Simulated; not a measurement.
Program: an electronic-structure code.

The input (input.yaml):

```yaml
crystal:
  periodic: [false, false, false]
  atoms:
    - { symbol: Sn, position_ang: [-0.05006, -0.114865, 0.399948] }
    - { symbol: Cl, position_ang: [-0.544085, -0.619889, 2.616707] }
    - { symbol: Cl, position_ang: [2.100351, -0.830031, -0.190265] }
    - { symbol: O, position_ang: [-0.710444, 1.540817, -0.387129] }
    - { symbol: H, position_ang: [-1.427588, 1.412762, -0.992926] }
    - { symbol: O, position_ang: [-1.21913, -1.3039, -0.614711] }
    - { symbol: H, position_ang: [-1.209388, -2.230952, -0.431494] }
    - { symbol: O, position_ang: [1.198562, 1.741076, 1.319517] }
    - { symbol: H, position_ang: [0.866773, 2.491399, 0.838435] }
    - { symbol: H, position_ang: [2.145207, 1.737981, 1.264017] }
basis:
  gaussian: { orbitals: def2-SVP }
hamiltonian:
  xc: hf
neb:
  order_check: false
  images: 5
  f_tol: 0.05
  max_iterations: 8
  final_atoms:
    - { symbol: Sn, position_ang: [0.24747869, 0.4195022, -0.48568172] }
    - { symbol: Cl, position_ang: [0.1910328, -0.77603417, 3.42405424] }
    - { symbol: Cl, position_ang: [2.15189879, -0.34905014, -1.55604953] }
    - { symbol: O, position_ang: [-0.68724256, 1.6279143, -1.66748246] }
    - { symbol: H, position_ang: [-1.5925434, 1.43390079, -1.86695969] }
    - { symbol: O, position_ang: [-0.93798411, -0.99857827, 0.05695983] }
    - { symbol: H, position_ang: [-0.84722943, -1.33801882, 0.93837683] }
    - { symbol: O, position_ang: [0.80109758, 1.35856384, 1.13564604] }
    - { symbol: H, position_ang: [1.30050556, 2.15930806, 1.06120553] }
    - { symbol: H, position_ang: [0.52318407, 0.28689021, 2.78202992] }
  initial_path:
    images:
      - { positions_ang: [[-0.05006, -0.114865, 0.399948], [-0.544085, -0.619889, 2.616707], [2.100351, -0.830031, -0.190265], [-0.710444, 1.540817, -0.387129], [-1.427588, 1.412762, -0.992926], [-1.21913, -1.3039, -0.614711], [-1.209388, -2.230952, -0.431494], [1.198562, 1.741076, 1.319517], [0.866773, 2.491399, 0.838435], [2.145207, 1.737981, 1.264017]] }
      - { positions_ang: [[-0.02761649, -0.0784249, 0.26689253], [-0.43036557, -0.39158196, 2.66149744], [2.1819659, -0.58763408, -0.33206735], [-0.73802349, 1.56285028, -0.51158159], [-1.530998, 1.40950604, -1.01330697], [-1.11524048, -1.39893689, -0.63901531], [-1.28578479, -2.16032923, -0.26899112], [1.20072023, 1.74686058, 1.13491989], [1.21876825, 2.13866196, 1.02479825], [1.67677244, 1.5834262, 1.49895323]] }
      - { positions_ang: [[-0.00517297, -0.0419848, 0.13383707], [-0.31664614, -0.16327492, 2.70628788], [2.26358079, -0.34523715, -0.4738697], [-0.76560298, 1.58488357, -0.63603419], [-1.634408, 1.40625008, -1.03368793], [-1.01135096, -1.49397378, -0.66331962], [-1.36218157, -2.08970645, -0.10648824], [1.20287845, 1.75264515, 0.95032277], [1.57076349, 1.78592492, 1.2111615], [1.20833788, 1.4288714, 1.73388946]] }
      - { positions_ang: [[0.01727054, -0.0055447, 0.0007816], [-0.20292671, 0.06503212, 2.75107832], [2.34519569, -0.10284023, -0.61567205], [-0.79318247, 1.60691685, -0.76048678], [-1.737818, 1.40299411, -1.0540689], [-0.90746143, -1.58901067, -0.68762393], [-1.43857836, -2.01908368, 0.05601463], [1.20503668, 1.75842973, 0.76572566], [1.92275874, 1.43318787, 1.39752475], [0.73990333, 1.2743166, 1.96882569]] }
      - { positions_ang: [[0.09400659, 0.1361376, -0.16137284], [-0.07160688, -0.21532331, 2.97540363], [2.28076339, -0.1849102, -0.92913121], [-0.75786916, 1.613916, -1.06281867], [-1.68939313, 1.41329634, -1.3250325], [-0.91763566, -1.39219987, -0.43942934], [-1.24146205, -1.79206206, 0.35013537], [1.07039031, 1.6251411, 0.88903245], [1.71534101, 1.67522793, 1.28541834], [0.66766358, 0.94517447, 2.23989377]] }
      - { positions_ang: [[0.17074264, 0.2778199, -0.32352728], [0.05971296, -0.49567874, 3.19972894], [2.21633109, -0.26698017, -1.24259037], [-0.72255586, 1.62091515, -1.36515056], [-1.64096827, 1.42359856, -1.59599609], [-0.92780989, -1.19538907, -0.19123476], [-1.04434574, -1.56504044, 0.6442561], [0.93574395, 1.49185247, 1.01233925], [1.50792328, 1.917268, 1.17331193], [0.59542382, 0.61603234, 2.51096184]] }
      - { positions_ang: [[0.24747869, 0.4195022, -0.48568172], [0.1910328, -0.77603417, 3.42405424], [2.15189879, -0.34905014, -1.55604953], [-0.68724256, 1.6279143, -1.66748246], [-1.5925434, 1.43390079, -1.86695969], [-0.93798411, -0.99857827, 0.05695983], [-0.84722943, -1.33801882, 0.93837683], [0.80109758, 1.35856384, 1.13564604], [1.30050556, 2.15930806, 1.06120553], [0.52318407, 0.28689021, 2.78202992]] }
  n_images: 5
```

Launched with:

```bash
$ dft run input.yaml --threads 2 --pin off --max-ram 3072MiB --backend cpu --events-out ev --progress --plain --runs-dir out
```

Question: Does this input run?

Answer: The program refused the input.

```
Error: YAML parse error: error: line 43 column 3: unknown field `n_images`, expected one of images, spring, climbing, order_check, relax_end_points, f_tol, exx_force_gate, max_iterations, max_displacement, density_extrapolation, optimiser, initial_path, freeze_fraction, magnetization_jump, magnetization_bend, levels_near_fermi, parallel_images, constraints, final_atoms
  --> <input>:43:3
   |
41 |       - { positions_ang: [[0.17074264, 0.2778199, -0.32352728], [0.…
42 |       - { positions_ang: [[0.24747869, 0.4195022, -0.48568172], [0.…
43 |   n_images: 5
   |   ^ unknown field `n_images`, expected one of images, spring, climbing, order_check, relax_end_points, f_tol, exx_force_gate, max_iterations, max_displacement, density_extrapolation, optimiser, initial_path, freeze_fraction, magnetization_jump, magnetization_bend, levels_near_fermi, parallel_images, constraints, final_atoms
```

Cost: the run behind this (10 atoms in its input) lasted 0.02 s of wall time on 2 threads of Arm Neoverse V1. The host was shared, so the time is rough. The program was a development build.
